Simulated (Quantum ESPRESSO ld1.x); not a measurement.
Results of a calculation; reference values are marked as such.
Species: Cf36+. Configuration: [Kr] 4d10 4f14 5s2 (the NIST ground configuration). Level of theory: scalar-relativistic Kohn-Sham, revPBE, spin-unpolarised, spherical densities, point nucleus (ld1.x of Quantum ESPRESSO 7.5).

Unscreened Slater integrals over Kohn-Sham orbitals (cm^-1).

integral,value
"F0(5s,5s)",363290
"F0(5s,4f)",434380
"G3(5s,4f)",50575
"F0(5s,4d)",430770
"G2(5s,4d)",53493
"F0(5s,4p)",433000
"G1(5s,4p)",44268
"F0(4f,4f)",655400
"F2(4f,4f)",344370
"F4(4f,4f)",223980
"F6(4f,4f)",163620
"F0(4f,4d)",632330
"F2(4f,4d)",315480
"F4(4f,4d)",204850
"G1(4f,4d)",335510
"G3(4f,4d)",227170
"G5(4f,4d)",165590
"F0(4f,4p)",640250
"F2(4f,4p)",324240
"G2(4f,4p)",266350
"G4(4f,4p)",192620
"F0(4d,4d)",620930
"F2(4d,4d)",316900
"F4(4d,4d)",214720
"F0(4d,4p)",627610
"F2(4d,4p)",322230
"G1(4d,4p)",404860
"G3(4d,4p)",257290
"F0(4p,4p)",635920
"F2(4p,4p)",331530

The calculation behind this took 0.73 s (wall time) on one thread of Intel Xeon at 2.6 GHz. The host was shared with other jobs.
